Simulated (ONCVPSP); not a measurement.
Building the ONCV potential for Si (Z = 14) (PBE, scalar-relativistic).

- Element: silicon
- Generator: ONCVPSP 4.0.1
- Type: optimised norm-conserving Vanderbilt (ONCV)
- Functional: PBE
- Relativity: scalar-relativistic
- Frozen core: [Ne]
- Valence charge: 4
- Reference configuration: 3s2 3p2
- Partial waves: 3s: rc 1.35 bohr, ncon 4, nbas 8, qcut 4.9 1/bohr, 2 projectors, debl 4 Ha; 3p: rc 2.00 bohr, ncon 4, nbas 8, qcut 4.8 1/bohr, 2 projectors, debl 2.7 Ha; d scattering state at 0.03 Ha: rc 1.95 bohr, ncon 3, nbas 6, qcut 5.3 1/bohr, 2 projectors, debl 2 Ha
- Local potential: polynomial inside 1.20 bohr (lpopt 5, dvloc0 1 Ha)
- Core correction: Teter function, fcfact 2, rcfact 1.55

Q: Does this generation succeed?

A: No. ONCVPSP 4.0.1 stopped with "optimize: ERROR ps0norm > uunorm, code will stop": the continuity conditions at rc already need more norm inside rc than the all-electron wave has, so norm conservation cannot be met. It happened in the s channel.

Time and hardware: the ONCVPSP run behind this lasted 0.33 s of wall time on one thread (processor not recorded).
